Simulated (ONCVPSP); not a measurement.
## PBE ONCV dataset for U, fully relativistic all-electron reference.

```json
{
  "Element": "U",
  "Generator": "ONCVPSP 4.0.1",
  "Type": "optimised norm-conserving Vanderbilt (ONCV)",
  "Functional": "PBE",
  "Relativity": "fully relativistic",
  "Frozen core": "[Xe] 4f14",
  "Valence charge": "24",
  "Reference configuration": "5d10 5f3 6s2 6p6 6d1 7s1.5 (charge +0.5)",
  "Partial waves": "6s+7s: rc 2.60 bohr, ncon 3, nbas 6, qcut 5.4 1/bohr, 2 projectors; 6p: rc 3.15 bohr, ncon 3, nbas 7, qcut 4.2 1/bohr, 1 projector; 5d+6d: rc 1.65 bohr, ncon 4, nbas 9, qcut 8.1 1/bohr, 2 projectors; 5f: rc 1.50 bohr, ncon 5, nbas 10, qcut 12.6 1/bohr, 2 projectors, debl 2.3 Ha",
  "Local potential": "polynomial inside 1.40 bohr (lpopt 5, dvloc0 6 Ha)",
  "Core correction": "Teter function, fcfact 2, rcfact 1.6"
}
```

Open shells are filled in proportion to 2j + 1.

Poles of the logarithmic derivatives, all-electron (AE) and pseudo (PS). s: poles at -1.8, 2.1 (AE) and -1.8, 1.3, 2.2 (PS) Ha. p3/2: poles at -0.8, 1.7 (AE) and -0.8, 0.6, 2.5 (PS) Ha. p1/2: poles at -1.2, 1.3, 5.0 (AE) and -1.2, 0.8, 2.5 (PS) Ha. d5/2: poles at -3.4 (AE) and -3.4 (PS) Ha. d3/2: poles at -3.7 (AE) and -3.7 (PS) Ha. f7/2: poles at 1.2 (AE) and 1.2 (PS) Ha. f5/2: poles at 1.2 (AE) and 1.2 (PS) Ha. Test radii: s 2.64, p3/2 3.20, p1/2 3.20, d5/2 1.68, d3/2 1.68, f7/2 1.52, f5/2 1.52 bohr.

- Cutoffs needed: 53 Ha and 62 Ha (the cutoffs (Ha) at which the residual kinetic energy of the hardest occupied pseudo-wave falls to 1 and 0.1 mHa per electron)
- Ghost test: no bound ghost flagged; GHOST(+) flagged for s at 35.3 eV
- Largest excitation error: +397 meV (all-electron minus pseudo) for 5d10 5f3 6s2 6p6 6d1 7s0 7p2, out of 4 test configurations
- rms error of d²Exc/dni dnj: 4.77 mHa without and 3.16 mHa with the model core

Time and hardware: the ONCVPSP run behind this needed 17 s on one thread (processor not recorded).
